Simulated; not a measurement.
The francium ion Fr+, configuration [Hg] 6p5 7s1 (not the ground configuration). Calculated with a radial shooting solver on a logarithmic mesh with Libxc functionals: Dirac Kohn-Sham, exchange-only B88, spin-unpolarised, spherical densities, finite nucleus; open shells fill j = l - 1/2 first; Fermi nuclear charge, rms radius 5.6951 fm.

Spin-orbit splittings of the eigenvalues, e(l+1/2) - e(l-1/2), with zeta = 2 splitting/(2l+1) and mean radii in bohr:

shell  occ.  splitting (eV)  zeta (eV)  <r> j=l-1/2  <r> j=l+1/2
2p        6            2910       1940      0.05011      0.05966
3p        6               ?          ?       0.1506       0.1679
3d       10           137.6      55.04       0.1453       0.1505
4p        6           167.0      111.3       0.3495       0.3850
4d       10           31.08      12.43       0.3850       0.3960
4f       14           7.621      2.177       0.3945       0.4002
5p        6           35.83      23.89       0.7891       0.8719
5d       10           4.973      1.989        1.016        1.049
6p        5           4.883      3.255        2.009        2.272

Estimate the 3p splitting.

Answer. 660.2 eV (zeta = 440.1 eV).

Timing: the calculation behind this needed 0.22 s of wall time on one thread (processor not recorded).
